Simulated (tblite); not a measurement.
Here is a computed GFN2-xTB geometry (Å):
```
atom  x, y, z in Å
C1     3.901    0.209    0.064
C2     3.013   -0.814   -0.629
O3     1.696   -0.791   -0.170
Si4    0.659    0.447   -0.199
N5    -0.807   -0.311    0.316
Si6   -0.870   -2.047    0.512
Si7   -2.148    0.735    0.646
C8    -3.730    0.561   -0.345
C9    -2.863    1.783   -0.736
H10    4.932    0.085   -0.257
H11    3.568    1.214   -0.180
H12    3.844    0.077    1.141
H13    3.024   -0.635   -1.712
H14    3.390   -1.826   -0.442
H15    0.540    1.007   -1.550
H16    1.021    1.508    0.747
H17   -0.544   -2.707   -0.754
H18    0.046   -2.469    1.573
H19   -2.254   -2.331    0.899
H20   -2.171    1.230    2.013
H21   -3.826   -0.204   -1.102
H22   -4.687    0.797    0.098
H23   -3.306    2.746   -0.527
H24   -2.441    1.754   -1.731
```

Charge 0, singlet.

**Question.** Read off the bonds between heavy atoms and their formal orders.

**Answer.** C1–C2 1.52 Å (single); C2–O3 1.40 Å (single); O3–Si4 1.62 Å (single); Si4–N5 1.73 Å (single); N5–Si6 1.75 Å (single); N5–Si7 1.73 Å (single); Si7–C8 1.87 Å (single); C8–C9 1.55 Å (single); Si7–C9 1.88 Å (single). Bonds to hydrogen (Å): C1–H10 1.09; C1–H11 1.09; C1–H12 1.09; C2–H13 1.10; C2–H14 1.10; Si4–H15 1.47; Si4–H16 1.47; Si6–H17 1.46; Si6–H18 1.46; Si6–H19 1.46; Si7–H20 1.45; C8–H21 1.08; C8–H22 1.08; C9–H23 1.08; C9–H24 1.08.

**Question.** Write the SMILES.

**Answer.** `CCO[SiH2]N([SiH3])[SiH]1CC1`, C4H15NOSi3. Among its features: Si–H bond and C–Si bond.

**Question.** What is the point group of this geometry?

**Answer.** C1 (no symmetry element, even within 0.4 Å).

**Question.** Which rings does it hold (smallest set)?

**Answer.** Si7–C8–C9 (3 members).

**Question.** Describe the place of each heavy atom.

**Answer.** C1: methyl carbon; C2: sp3 carbon bound to oxygen; O3: silyl ether oxygen; Si4: oxygen-bound silicon; N5: nitrogen bridging silicon atoms; Si6: SiH3 silicon; Si7: SiH silicon; C8/C9: sp3 carbon bound to silicon.

**Question.** What is the arrangement about Si6?

**Answer.** It has 4 neighbours (N5, H17, H18, H19) and is distorted tetrahedral (angles from 104.8° to 110.9°).

**Question.** What is the arrangement about C8?

**Answer.** It has 4 neighbours (Si7, C9, H21, H22) and has angles from 65.6° to 120.7°.

Time and hardware: the GFN2-xTB geometry optimisation behind this (24 atoms in its input) took 6 s (wall time) on one thread of Arm Neoverse N1, with a peak memory of 0.19 GiB. The host was shared with other jobs.
